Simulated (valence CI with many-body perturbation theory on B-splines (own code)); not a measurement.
**Fr66+: what the settings do**

Computed by valence CI with perturbative core correlation (CI+MBPT): three valence electrons over a frozen Dirac-Fock core [Ar], radial functions for each j: 6 s, 6 p, 5 d, 5 f, 1 g, with the one-electron correlation potential Σ1, the two-electron term Σ2, the three-electron term Σ3, Breit, model QED; selected CI, second order for the rest, scaled by the run's own slope (own B-spline code, finite nucleus).

The last digits are not significant, and no measured levels were compared; by estimate large intervals hold to a few tenths of a per cent, small ones and those within an open d or f shell to about a per cent. The list stops below the first excitations out of the core. Only levels of the ground parity were solved; by the run's estimate the other parity begins above the list, which can be wrong where configurations are misplaced.

The reference run has the lowest level (3d3/2^3) J=3/2 and an ionisation energy of 7670.20 eV. Its largest variational space holds 2122 state functions.

Levels are named by their leading jj configuration (3d3/2^4 stands for four electrons in 3d with j = 3/2), which in mixed levels can hold well under half, so a name can repeat and another be missing. Letters in brackets count levels of one name in rising energy.

Changed runs:
A. box radius (bohr) 1.7106 → 1.73
B. highest l in the core sums 6 → 7; natural orbitals for correlation on → off
C. Davidson tolerance 2e-05 → 0.001
D. closed core [Ar] → [Ar] 3d1 (bad on purpose)

Excitation energies of the reference run in cm⁻¹, and shifts in cm⁻¹:

```csv
Level,Reference,A,B,C
(3d3/2^2 3d5/2) J=5/2 [a],1195020,0,-1052,0
(3d3/2^2 3d5/2) J=3/2,1254720,0,-581,0
(3d3/2^2 3d5/2) J=9/2,1284970,0,-655,0
(3d3/2^2 3d5/2) J=7/2,1294780,0,-573,0
(3d3/2^2 3d5/2) J=1/2,1308670,0,-186,0
(3d3/2^2 3d5/2) J=5/2 [b],1555090,0,+1324,0
Ionisation energy (eV),7670.20,0,-0.36,0
```

No effect on these energies: A, C.

Run D: It gave no result: the perturbation theory needs a core of closed shells. The program said: "the core must hold closed shells only".

Time and hardware: 3 of the runs behind this took 11 to 12 s of wall time each, on one thread of Arm Neoverse V2. The hosts were shared, so the times are rough.
